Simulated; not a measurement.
The numbers below are computed, except where a source is named.
The californium ion Cf85+, 13 electrons, occupied as [Ne] 3s2 3p1. Level of theory: Dirac Kohn-Sham, LB94 model potential, spin-unpolarised, spherical densities, finite nucleus; open shells fill j = l - 1/2 first; Fermi nuclear charge, rms radius 5.84 fm (estimated from 0.836 A^(1/3) + 0.57 fm) (a radial shooting solver on a logarithmic mesh with Libxc functionals).

Radial electron density D(r) = 4 pi r^2 rho(r):

```
   r/bohr * D(r) (the largest magnitude, 162, reaches the edge; | marks zero)
 0.001208 |             *
 0.001499 |                 *
 0.001845 |                     *
  0.00229 |                          *
 0.002842 |                                *
 0.003528 |                                      *
 0.004343 |                                            *
  0.00539 |                                                *
  0.00669 |                                                   *
 0.008237 |                                                   *
  0.01022 |                                                 *
  0.01269 |                                             *
  0.01575 |                                          *
  0.01939 |                                         *
  0.02406 |                                             *
  0.02986 |                                                   *
  0.03706 |                                                      *
  0.04563 |                                                  *
  0.05664 |                                      *
  0.07029 |                        *
  0.08724 |               *
   0.1074 |            *
   0.1333 |         *
   0.1654 |    *
   0.2037 | *
   0.2528 *
   0.3138 *
   0.3894 *
```

D(r) has 2 maxima, at r = 0.00754, 0.0368 bohr, and minima at 0.0179 bohr, inside which lie 2.21 electrons.

The run behind this took 0.07 s on one thread (processor not recorded).
